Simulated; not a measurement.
Species: Eu+. Configuration: [Kr] 4d10 4f8 5s1 5p6 6s1 (not the ground configuration).

All-electron calculation, scalar-relativistic Kohn-Sham, LDA (Slater exchange, Perdew-Wang correlation), spin-polarised, spherical densities, point nucleus; open shells are filled with parallel spins first (spin-orbit coupling, left out, can overturn this in heavy ions). Program: a radial shooting solver on a logarithmic mesh with Libxc functionals.

Energy parts (eV):
| part | energy |
|---|---|
| total | -294839.89 |
| kinetic | 315812.69 |
| electron-nucleus | -718641.84 |
| Hartree | 114380.63 |
| exchange-correlation | -6391.37 |

Orbitals (lengths in bohr, moments of r in powers of bohr):
orbital,occ.,eigenvalue (eV),<r^4>
1s up,1,-48329.75,1.228e-06
1s down,1,-48329.62,1.228e-06
2s up,1,-7940.395,0.0001965
2s down,1,-7940.252,0.0001964
2p up,3,-7078.169,0.0001461
2p down,3,-7078.047,0.0001460
3s up,1,-1749.506,0.007682
3s down,1,-1747.476,0.007661
3p up,3,-1481.165,0.008038
3p down,3,-1479.151,0.008010
3d up,5,-1121.501,0.006446
3d down,5,-1119.911,0.006413
4s up,1,-351.3602,0.1924
4s down,1,-346.6848,0.1922
4p up,3,-263.1990,0.2538
4p down,3,-258.5181,0.2535
4d up,5,-140.4097,0.4132
4d down,5,-135.7114,0.4145
5s up,1,-52.3355,6.806
5s down,0,-48.8233,7.292
5p up,3,-31.3207,13.95
5p down,3,-28.4843,15.51
4f up,7,-9.3300,6.501
6s up,1,-9.2568,363.6
6s down,0,-8.1710,435.4
5d up,0,-8.1068,143.0
5d down,0,-6.6293,198.1
6p up,0,-5.7983,921.0
4f down,1,-5.0952,16.37
6p down,0,-4.9902,1238

The highest occupied level is 4f down at -5.095 eV. The configuration is held as typed, so some empty levels lie below it. Summed over all electrons, <r^2> = 57.01 bohr^2, which gives a Langevin (diamagnetic) susceptibility term of -45.1 x 10^-6 cm^3/mol. Spin moment in Bohr magnetons: 8. The density falls to 0.001 e/bohr^3 at r = 4.51 bohr.

Timing: the run behind this needed 0.41 s on one thread (processor not recorded).
